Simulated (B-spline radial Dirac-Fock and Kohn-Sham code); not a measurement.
**The M5-N67N67 Auger spectrum of Rn⁵⁺**

System: radon as Rn⁵⁺ in the configuration 1s2 2s2 2p6 3s2 3p6 3d10 4s2 4p6 4d10 4f14 5s2 5p6 5d10 6s2 6p1.

Input file task.json (cfg lists n, l and occupation; rrms is the nuclear radius in fm):

```json
{"items": [{
  "Z": 86,
  "q": 5,
  "cfg": [[1, 0, 2], [2, 0, 2], [2, 1, 6], [3, 0, 2], [3, 1, 6], [3, 2, 10], [4, 0, 2], [4, 1, 6], [4, 2, 10], [4, 3, 14], [5, 0, 2], [5, 1, 6], [5, 2, 10], [6, 0, 2], [6, 1, 1]],
  "A": 222,
  "rrms": 5.6915,
  "do": ["binding", "quiet", "double"]
}]}
```

Run with: `python xray_run.py task.json out`

Level of theory: Dirac-Fock (average of configuration) total-energy differences with a finite nucleus, the Breit interaction including its frequency dependence, and self-energy and vacuum-polarisation corrections; a radial B-spline solver. The two-hole levels come from diagonalising the Coulomb interaction among the jj configurations; intensities are independent-particle Coulomb rates. Kinetic energies are from the vacuum level. Correlation energy is missing from these numbers. Open outer shells are spectators and are not coupled to the holes.

```
kinetic energy (eV)  J  leading jj holes (weight)  leading LS term (weight)  intensity (%)
             2309.2  0                N6N6 (0.87)                ¹S0 (0.78)            0.3
             2319.9  2                N6N6 (0.85)                ¹D2 (0.49)            1.1
             2323.3  1                N6N7 (1.00)                ³P1 (1.00)            0.3
             2324.6  6                N6N7 (0.96)                ¹I6 (0.97)           44.2
             2324.6  4                N6N6 (0.98)                ³H4 (0.61)            0.6
             2326.0  0                N7N7 (0.87)                ³P0 (0.78)            0.4
             2326.3  2                N6N7 (0.76)                ³P2 (0.55)            1.1
             2330.4  3                N6N7 (1.00)                ³F3 (1.00)            2.7
             2330.8  4                N6N7 (0.98)                ³F4 (0.35)            6.6
             2332.3  5                N6N7 (1.00)                ³H5 (1.00)            9.2
             2333.0  2                N7N7 (0.89)                ¹D2 (0.49)            3.7
             2337.3  4                N7N7 (1.00)                ³F4 (0.60)            9.2
             2338.7  6                N7N7 (0.96)                ³H6 (0.97)           20.5
```

The strongest line, by its leading LS label ¹I6, lies at 2324.6 eV. The mean weight of the leading component is 0.93 in jj and 0.74 in LS coupling, so jj labels describe these levels better.

Run: 88 s of CPU time on 1 thread of Neoverse-N1 (shared host), peak memory 0.62 GiB.

Values without a named source are computed, but for edge energies of neutral atoms, which are taken from tables.
